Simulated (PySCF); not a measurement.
**3-fluorophenylboronic acid (OB(O)c1cccc(F)c1, C$_{6}$H$_{6}$BFO$_{2}$)**

Molfile (atoms numbered from 1):
```
C6H6BFO2
     RDKit          3D

 16 16  0  0  0  0  0  0  0  0999 V2000
    2.8587    0.5132    0.2563 O   0  0  0  0  0  0  0  0  0  0  0  0
    1.8721   -0.4119    0.0811 B   0  0  0  0  0  0  0  0  0  0  0  0
    2.2320   -1.7014   -0.1461 O   0  0  0  0  0  0  0  0  0  0  0  0
    0.3377   -0.0689    0.1300 C   0  0  0  0  0  0  0  0  0  0  0  0
   -0.1387    1.2402    0.2931 C   0  0  0  0  0  0  0  0  0  0  0  0
   -1.5048    1.5119    0.3332 C   0  0  0  0  0  0  0  0  0  0  0  0
   -2.4277    0.4757    0.2101 C   0  0  0  0  0  0  0  0  0  0  0  0
   -1.9552   -0.8218    0.0465 C   0  0  0  0  0  0  0  0  0  0  0  0
   -2.8344   -1.8164   -0.0746 F   0  0  0  0  0  0  0  0  0  0  0  0
   -0.5978   -1.1056    0.0050 C   0  0  0  0  0  0  0  0  0  0  0  0
    2.5314    1.3997    0.4300 H   0  0  0  0  0  0  0  0  0  0  0  0
    3.1895   -1.8069   -0.1506 H   0  0  0  0  0  0  0  0  0  0  0  0
    0.5596    2.0782    0.3880 H   0  0  0  0  0  0  0  0  0  0  0  0
   -1.8591    2.5375    0.4600 H   0  0  0  0  0  0  0  0  0  0  0  0
   -3.5042    0.6541    0.2374 H   0  0  0  0  0  0  0  0  0  0  0  0
   -0.2676   -2.1379   -0.1258 H   0  0  0  0  0  0  0  0  0  0  0  0
  1  2  1  0
  2  3  1  0
  2  4  1  0
  4  5  2  0
  5  6  1  0
  6  7  2  0
  7  8  1  0
  8  9  1  0
  8 10  2  0
 10  4  1  0
  1 11  1  0
  3 12  1  0
  5 13  1  0
  6 14  1  0
  7 15  1  0
 10 16  1  0
M  END
```

Method used: TDDFT CAM-B3LYP/aug-cc-pVDZ excited states, vertical, gas phase (PySCF 2.14.0). Geometry: PBE0-D3(BJ)/def2-SVP.

(1) Give the one- and two-photon strengths of the lowest singlets.

Answers

(1) δ for parallel linear polarisation; σ at the peak of a Lorentzian of half width 0.1 eV, single beam; Ω is circular over linear.
```tsv
state	E (eV)	f	photon λ (nm)	δ (au)	σ (GM)	Ω	main
S1	5.13	0.025	483	5.52	0.05	1.50	HOMO→LUMO 0.70, HOMO−1→LUMO+4 0.17
S2	5.82	0.081	426	20.9	0.26	1.45	HOMO−1→LUMO 0.63, HOMO→LUMO+4 0.24
S3	6.29	0.004	394	50.3	0.73	1.49	HOMO→LUMO+1 0.84
S4	6.68	0.003	371	42.2	0.69	1.50	HOMO−1→LUMO+1 0.83
S5	6.73	0.583	368	36.2	0.60	0.53	HOMO→LUMO+4 0.56, HOMO−1→LUMO 0.29
S6	6.84	0.494	363	6.96	0.12	1.44	HOMO−1→LUMO+4 0.67, HOMO→LUMO 0.18
```

Among these, the strongest one-photon state is S5, the strongest two-photon state S3, with a dipole change of 8.8 D (relaxed, norm of the difference vector).

The PySCF run behind this (16 atoms in its input) took 1.9 min on one thread of Arm Neoverse V1. The host was shared with other jobs.
